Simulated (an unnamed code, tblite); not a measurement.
Removing an electron: NbSe(SMe)3 (C3H9NbS3Se). Charge 0, multiplicity 1. Geometry: PBE-D4/def2-SVP. The unnamed code, gas phase; energy differences of separate SCF runs; the oxidised species was run as a doublet alone.

```tsv
atom	x (Å)	y (Å)	z (Å)
Nb1	0.209	0.187	-0.251
Se2	-1.033	-0.939	1.324
S3	2.502	-0.019	0.233
C4	2.765	-1.692	0.957
H5	2.245	-1.765	1.930
H6	3.856	-1.818	1.097
H7	2.389	-2.474	0.272
S8	-0.375	2.465	-0.255
C9	-0.805	2.936	1.473
H10	-1.709	2.387	1.796
H11	-0.999	4.026	1.474
H12	0.035	2.710	2.157
S13	-0.198	-0.712	-2.385
C14	-1.962	-1.242	-2.438
H15	-2.128	-2.062	-1.715
H16	-2.165	-1.594	-3.468
H17	-2.628	-0.393	-2.200
```

In the def2 sets Nb takes a core potential; there is no spin–orbit coupling. The xTB rows come from tblite. HOMO above LUMO, or a gap near zero within one spin, warns that the state may not be the lowest or that an electron is smeared out.

```tsv
level	−HOMO (eV)	vertical IE (eV)	−LUMO (eV)	HOMO–LUMO gap (eV)
GFN2-xTB	10.74	12.77	8.90	1.83
PBE0-D4/def2-SVP	7.08	8.60	2.66	4.42
```

(1) Estimate the rows for GFN1-xTB, PBE-D4/def2-SVP.

Results:

(1) 
```tsv
level	−HOMO (eV)	vertical IE (eV)	−LUMO (eV)	HOMO–LUMO gap (eV)	remarks
GFN1-xTB	10.52	12.90	8.86	1.66	–
PBE-D4/def2-SVP	5.93	8.18	3.24	2.69	gap within one spin near zero (+1 doublet)
```

  Raw xTB energy differences between charge states are shifted by several eV; the methods need an empirical correction for them.

Wall times with 17 atoms in the input: PBE-D4/def2-SVP single point in the unnamed code (2 runs), 6.5 to 16 s each on 4 threads; PBE0-D4/def2-SVP single point in the unnamed code (2 runs), 12 to 31 s each on 4 threads. They ran on Intel Xeon at 2.5 GHz. The hosts were shared, so the times are rough. The unnamed code was a development build.
